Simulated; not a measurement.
Reaction (formal hydrolysis of a C–Ge bond): `[OH][GeH2][CH2][SiH](O)F` + H₂O → `OC[SiH](O)F` + `[OH][GeH3]`

Gas-phase electronic energies from the program, PBE0-D4/def2-TZVP geometries. CCSD(T)/CBS is the MP2 limit (def2-TZVPP, def2-QZVPP) plus CCSD(T) − MP2 in def2-TZVPP, frozen cores. This one scheme is used for every species. For Ge outer-core shells are correlated without core-valence functions, which leaves a few kJ/mol of doubt a bond. Scalar relativity is left out up to krypton. One conformer a species, not always the lowest.

```json
{"species": "`[OH][GeH2][CH2][SiH](O)F`", "HF/def2-QZVPP energy (Eh)": "-2655.78789"}
{"species": "H₂O", "HF/def2-QZVPP energy (Eh)": "-76.06663"}
{"species": "`OC[SiH](O)F`", "HF/def2-QZVPP energy (Eh)": "-579.15901"}
{"species": "`[OH][GeH3]`", "HF/def2-QZVPP energy (Eh)": "-2152.65251"}
```

Work out ΔE.

ΔE = (-579.15901) + (-2152.65251) − (-2655.78789) − (-76.06663) = 0.04300 Eh = +1.17 eV. CCSD(T)/CBS gives +1.51 eV.

Largest T1 diagnostic among the species: 0.012.

From PBE to PBE0 (25 % exact exchange), in def2-TZVPP and without D4, ΔE moves by +0.06 eV. The D4 term adds +0.12 eV with B3LYP and +0.07 eV with PBE0; it sums over pairs of atoms, weighted by their polarisabilities, and B3LYP, whose exchange is more repulsive, gets the larger term. In def2-TZVPP, CCSD(T) changes the Hartree–Fock value by +0.28 eV (the triples alone add +0.03 eV) and MP2 changes it by +0.39 eV.

B3LYP here is the variant with VWN-RPA as its local correlation; programs differ in this.

Wall-clock times of runs on species here (3 to 13 atoms): PBE0-D4/def2-TZVPP single point (4 runs), 0.2 to 3.3 s each on 2 to 4 threads, plus one NVIDIA H100 GPU for one of the runs; PBE0-D4/def2-TZVP relaxation (4 runs), 0.8 to 44 s each on 2 to 4 threads, plus one NVIDIA H100 GPU for one of the runs. They ran on various AMD EPYC, Arm Neoverse and Intel Xeon processors (where recorded). Some hosts and some GPUs were shared, so the times are rough. The program was a development build.
